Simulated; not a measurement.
A single point on C2H3BFN, SMILES `F/C=C1/BN1`.

```yaml
crystal:
  periodic: [false, false, false]
  atoms:
    - {symbol: F, position_ang: [-0.561213, 0.503889, 2.172248]}
    - {symbol: C, position_ang: [0.157150, 0.894293, 1.091189]}
    - {symbol: C, position_ang: [0.150643, 0.191133, -0.019534]}
    - {symbol: B, position_ang: [0.359576, -0.364754, -1.406556]}
    - {symbol: N, position_ang: [-0.444788, -0.991758, -0.499845]}
    - {symbol: H, position_ang: [0.709121, 1.809147, 1.245667]}
    - {symbol: H, position_ang: [0.790784, -0.410309, -2.504382]}
    - {symbol: H, position_ang: [-1.069273, -1.688740, -0.134587]}
basis:
  gaussian: {orbitals: def2-TZVPP}
hamiltonian: {xc: pbe}
correlation: {method: rpa}
```

```sh
$ dft run in.yaml --threads 2 --pin off --events-out ev --progress --plain --max-ram 4352MiB
```

Shortened log:

```
Functional definition: PBE
  name "PBE"
  cite "Perdew, Burke & Ernzerhof, Phys. Rev. Lett. 77, 3865 (1996) doi:10.1103/PhysRevLett.77.3865"
  parent pbe
  parameter kappa = 0.804
  parameter beta = 0.06672455060314922
  exchange = pbe_x(kappa = kappa, mu = beta*pi^2/3)
  correlation = pbe_c(beta = beta)
1216 factors; integrals over basis functions are off by at most 1.1e-3 eV
mean field evaluation 1: about -6988.1896 eV, gradient 7.0e1 eV
mean field evaluation 2: about -6988.1808 eV, gradient 7.0e1 eV
mean field evaluation 4: about -6996.2728 eV, gradient 3.3e1 eV
mean field evaluation 8: about -6998.8785 eV, gradient 7.0e-1 eV
mean field evaluation 16: about -6998.8792 eV, gradient 3.0e-5 eV
mean field -6998.87917429 eV, -257.2040656444 hartree, gradient 5.6e-6 eV, S^2 0.000000; 0 other end points of the search recorded, 0 dependent functions left out
5 core orbitals not correlated: weight in the atoms' cores, before any rotation towards them, 1.000 or more for the frozen orbitals, at most 0.000 for the correlated occupied ones
reference -6967.06162585 eV, -256.0347923059 hartree; 13, 13 occupied and 179, 179 virtual orbitals, 1216 factors
Total energy: -7003.57813701 eV, -257.3767493393 hartree
```

It took 3.8 s on 2 threads of an Intel Xeon Platinum 8488C on a shared host, with 0.39 GiB of host memory at the peak.
